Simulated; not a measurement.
Consider the formal loss of a carbene: `FC(F)OC(F)(F)F` → `F[C]F` + `OC(F)(F)F`.

Gas-phase electronic energies from the program, PBE0-D4/def2-TZVP geometries. CCSD(T)/CBS adds triple-zeta CCSD(T) − MP2 to the extrapolated MP2 energy (def2 sets, frozen cores). This one scheme is used for every species. DFT in def2-TZVPP. One conformer a species, not always the lowest.

| level | ΔE (kJ/mol) |
| --- | --- |
| ωB97M-V | 218.6 |
| PBE0 | 233.5 |
| HF/def2-TZVPP | 199.2 |
| HF/def2-QZVPP | 198.3 |

What does CCSD(T)/CBS give? (Best estimate.)

Computed: +219.7 kJ/mol. The listed levels differ from it by -1.1, 13.8, -20.5, -21.4 kJ/mol.

Largest T1 diagnostic among the species: 0.017.

The D4 term adds +11.4 kJ/mol with B3LYP and +6.2 kJ/mol with PBE0; it sums over pairs of atoms, weighted by their polarisabilities, and B3LYP, whose exchange is more repulsive, gets the larger term. From PBE to PBE0 (25 % exact exchange), in def2-TZVPP and without D4, ΔE moves by +14.9 kJ/mol. In def2-TZVPP, CCSD(T) changes the Hartree–Fock value by +18.7 kJ/mol (the triples alone add −0.2 kJ/mol) and MP2 changes it by +35.0 kJ/mol.

B3LYP here is the variant with VWN-RPA as its local correlation; programs differ in this.

CCSD(T)/CBS has its own doubt, a few kJ/mol and more with outer-core shells, so smaller differences from it don't rank the levels.

Wall times of runs on species here (3 to 9 atoms): PBE0-D4/def2-TZVPP single point (3 runs), 0.77 to 8 s each; PBE0-D4/def2-TZVP vibrational analysis (2 runs), 4.8 to 60 s each. They ran on 2 threads of AMD EPYC 7R13 (where recorded). Some hosts were shared, so the times are rough. The program was a development build.
